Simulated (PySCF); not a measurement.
The scaffold acetyl-X carries different groups X. Isolated molecules, 0 K electronic values unless said otherwise. One relaxed conformer stands for each flexible species; it need not be the lowest. Strings in code marks are SMILES.

The HOMO–LUMO gap from two functionals at the same geometries (B3LYP-D3(BJ)/def2-TZVP), both in PySCF: PBE-D3(BJ)/def2-TZVP and TPSSh-D3(BJ)/def2-TZVP. 

```csv
species,PBE-D3(BJ)/def2-TZVP (eV),TPSSh-D3(BJ)/def2-TZVP (eV)
X = formyl (`CC(=O)C=O` (O–C–C–O torsion 180°)),2.06,3.37
X = silyl,3.13,4.39
X = mercapto,4.47,5.69
X = methylthio,4.57,5.66
X = vinyl (`C=CC(C)=O` (C–C–C–O torsion 0°)),3.03,4.31
X = ethynyl (`C#CC(C)=O`),3.42,4.73
X = boryl,4.02,5.24
X = selanyl (`[SeH]C(=O)C` (O–C–Se–H torsion 180°)),4.30,5.40
X = siloxy (`[SiH3]OC(=O)C` (O–C–O–Si torsion 0°)),5.36,6.72
X = methylamino (`CNC(C)=O` (C–N–C–O torsion 0°)),5.36,6.69
```

Over these rows, drawn at random from the members with no instability flagged (it was tested for open shells, ions and some series alone), PBE minus TPSSh-D3(BJ): mean -1.25 eV, from -1.36 eV to -1.09 eV.
